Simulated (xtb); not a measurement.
Here is a job for xtb.
```
$ xtb mol.xyz --gfn 0 --uhf 1 --json

# file mol.xyz
4

O      1.15623491    -0.01312691     0.00983414
C     -0.02457140     0.19152173     0.00045866
O     -1.11548103    -0.30452915    -0.01059486
H     -0.17860263     1.39211811     0.00333384
```

Problem. What does this run give for the partial charges in atom order, total energy?

Solution. 
```json
{
  "partial_charges_in_atom_order": "O1 -0.44, C2 0.79, O3 -0.44, H4 0.10",
  "total_energy": "-9.1568 Eh"
}
```
